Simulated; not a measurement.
The hafnium ion Hf5+, configuration [Xe] 4f13 (the NIST ground configuration).

Calculated with a radial shooting solver on a logarithmic mesh with Libxc functionals: Dirac Kohn-Sham, BLYP, spin-unpolarised, spherical densities, point nucleus; open shells fill j = l - 1/2 first.

Energy parts (eV):
| part | energy |
|---|---|
| total | -410708.83 |
| kinetic | 459574.36 |
| electron-nucleus | -1018574.15 |
| Hartree | 156684.57 |
| exchange-correlation | -8393.61 |

Orbitals (lengths in bohr, moments of r in powers of bohr; r(90%) holds 90 % of the orbital's charge):
1s1/2: occ. 2; eigenvalue (eV) -65273.73; r(90%) 0.0345; <1/r> 83.85
2s1/2: occ. 2; eigenvalue (eV) -11210.96; r(90%) 0.125; <1/r> 20.32
2p1/2: occ. 2; eigenvalue (eV) -10709.76; r(90%) 0.110; <1/r> 20.28
2p3/2: occ. 4; eigenvalue (eV) -9517.503; r(90%) 0.120; <1/r> 17.23
3s1/2: occ. 2; eigenvalue (eV) -2605.989; r(90%) 0.306; <1/r> 7.453
3p1/2: occ. 2; eigenvalue (eV) -2383.959; r(90%) 0.298; <1/r> 7.367
3p3/2: occ. 4; eigenvalue (eV) -2128.488; r(90%) 0.318; <1/r> 6.580
3d3/2: occ. 4; eigenvalue (eV) -1752.887; r(90%) 0.290; <1/r> 6.471
3d5/2: occ. 6; eigenvalue (eV) -1697.179; r(90%) 0.296; <1/r> 6.283
4s1/2: occ. 2; eigenvalue (eV) -577.6199; r(90%) 0.672; <1/r> 3.129
4p1/2: occ. 2; eigenvalue (eV) -486.6495; r(90%) 0.690; <1/r> 3.019
4p3/2: occ. 4; eigenvalue (eV) -427.9109; r(90%) 0.737; <1/r> 2.745
4d3/2: occ. 4; eigenvalue (eV) -278.3974; r(90%) 0.790; <1/r> 2.529
4d5/2: occ. 6; eigenvalue (eV) -267.6001; r(90%) 0.807; <1/r> 2.463
5s1/2: occ. 2; eigenvalue (eV) -127.0183; r(90%) 1.58; <1/r> 1.220
5p1/2: occ. 2; eigenvalue (eV) -99.9892; r(90%) 1.74; <1/r> 1.103
5p3/2: occ. 4; eigenvalue (eV) -91.0836; r(90%) 1.87; <1/r> 1.014
4f5/2: occ. 6; eigenvalue (eV) -82.4351; r(90%) 1.06; <1/r> 1.987
4f7/2: occ. 7; eigenvalue (eV) -80.5926; r(90%) 1.08; <1/r> 1.960

The highest occupied level is 4f7/2 at -80.593 eV. For comparison, the ionisation energy in NIST's Atomic Spectra Database is 98 eV (theoretical). In exact Kohn-Sham theory the highest level is minus the ionisation energy, but local and semilocal functionals leave it too shallow, through self-interaction and a potential that decays too fast; potentials with the right tail come closer.

Beside tabulated values, note that spin-unpolarised runs miss the spin-polarisation part of the exchange energy of open shells.

Timing: the run behind this needed 0.13 s of wall time on one thread (processor not recorded).
